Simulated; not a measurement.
One change: `C[CH](C)[SnH3]` becomes `CC(C)S`.

PBE0-D4/def2-TZVP geometries, multiplicity 1. Each molecule was computed in one conformer, which needn't be the lowest.

Elements past krypton have def2 core potentials.

```
                             property  `C[CH](C)[SnH3]`
   HOMO energy (PBE0/def2-TZVPP) / eV             -7.46
 HOMO–LUMO gap (PBE0/def2-TZVPP) / eV              7.82
  HOMO–LUMO gap (PBE/def2-TZVPP) / eV              5.97
  HOMO energy (B3LYP/def2-TZVPP) / eV             -7.28
HOMO–LUMO gap (B3LYP/def2-TZVPP) / eV              7.40
  LUMO energy (B3LYP/def2-TZVPP) / eV              0.12
```

Task: What does the change do to each property? (An estimate is asked.)

Result: The calculation gave: 
```tsv
property	`CC(C)S`	shift
HOMO energy (PBE0/def2-TZVPP) / eV	-6.72	0.74
HOMO–LUMO gap (PBE0/def2-TZVPP) / eV	7.26	-0.56
HOMO–LUMO gap (PBE/def2-TZVPP) / eV	5.08	-0.89
HOMO energy (B3LYP/def2-TZVPP) / eV	-6.49	0.79
HOMO–LUMO gap (B3LYP/def2-TZVPP) / eV	6.74	-0.66
LUMO energy (B3LYP/def2-TZVPP) / eV	0.25	0.13
```

With PBE0 the HOMO rises by 0.74 eV and the LUMO rises by 0.18 eV, so the gap narrows by about 0.56 eV. PBE moves the HOMO by 0.87 eV and ωB97M-V by 0.61 eV. The zero-point energy changes by -26.1 kJ/mol with -6 modes.

B3LYP here is the variant with VWN-RPA as its local correlation; programs differ in this.

Positive LUMOs are unbound, so they and the gaps depend on the basis.

Wall times of runs on species here (12 to 14 atoms): PBE0-D4/def2-TZVPP single point (2 runs), 1.8 to 3 s each; B97M-V/def2-TZVPP single point (2 runs), 4.6 to 10 s each; PBE0-D4/def2-TZVP relaxation (2 runs), 10 to 18 s each; PBE0-D4/def2-TZVP vibrational analysis (2 runs), 93 s to 3.1 min each. They ran on 4 threads of Arm Neoverse V2 (where recorded). Some hosts were shared with other jobs. The program was a development build.
